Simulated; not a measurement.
Reactions of C$_{2}$H$_{6}$ClFSi, SMILES `CC(F)([SiH3])Cl`.

Calculated with an electronic-structure code (gas phase, PBE0-D4/def2-TZVP geometries, no zero-point term in ΔE). CBS: MP2 limit from def2 TZ/QZ plus the TZ coupled-cluster correction, frozen cores. This one scheme is used for every species, atoms too. For atomizations the MP2-based limit and the directly extrapolated one differ by several kJ/mol either way, and by 10 to 25 for some Ge, Se and Sn compounds, so smaller differences from it don't rank the levels. Open shells (•) are unrestricted, without spin–orbit coupling. Spin–orbit coupling would lower the free atoms: a little for C, Cl, F, Si. For Ge outer-core shells are correlated without core-valence functions, so the limit isn't a true one: a few kJ/mol of doubt a bond, and 10 to 20 or more in all where bonds break to atoms. Scalar relativity is left out up to krypton. Each species was taken in one conformer, which may not be the lowest.

Problem. Order these by ΔE at CCSD(T)/CBS, lowest first. (An estimate is asked.)
A. `CC(F)([SiH3])Cl` + H–F → `FC(F)([SiH3])Cl` + CH₄
B. `CC(F)([SiH3])Cl` → 2 C• + Cl• + F• + 6 H• + Si•
C. `CC(F)([SiH3])Cl` + `[OH][Ge][F]` → `[F][Ge][O][SiH3]` + `CC(F)Cl`
D. `CC(F)([SiH3])Cl` → `C[Si](C)(F)Cl`
E. `CC(F)([SiH3])Cl` + H₂O → `CC(O)([SiH3])Cl` + H–F
F. `CC(F)([SiH3])Cl` + `CCC(=O)O` → `CCC(=O)OC` + `FC([SiH3])Cl`
G. `CC(F)([SiH3])Cl` → `FC[SiH2]CCl`
H. `CC(F)([SiH3])Cl` + HCl → `CC(F)(Cl)Cl` + SiH₄

Solution. D (-108.9 kcal/mol), C (-28.5 kcal/mol), E (-2.3 kcal/mol), G (-0.3 kcal/mol), A (+7.9 kcal/mol), H (+10.3 kcal/mol), F (+15.8 kcal/mol), B (+907.8 kcal/mol).

Largest T1 diagnostic: 0.015, for `[OH][Ge][F]`.

Wall times of runs on species here (2 to 14 atoms): PBE0-D4/def2-TZVP relaxation (17 runs), 0.65 to 57 s each on 2 to 4 threads, plus one NVIDIA H100 GPU for one of the runs; PBE0-D4/def2-TZVP vibrational analysis (16 runs), 0.8 s to 3.8 min each on 2 to 4 threads, plus one NVIDIA H100 GPU for one of the runs. They ran on various AMD EPYC, Arm Neoverse and Intel Xeon processors (where recorded). Some hosts and some GPUs were shared, so the times are rough. The program was a development build.
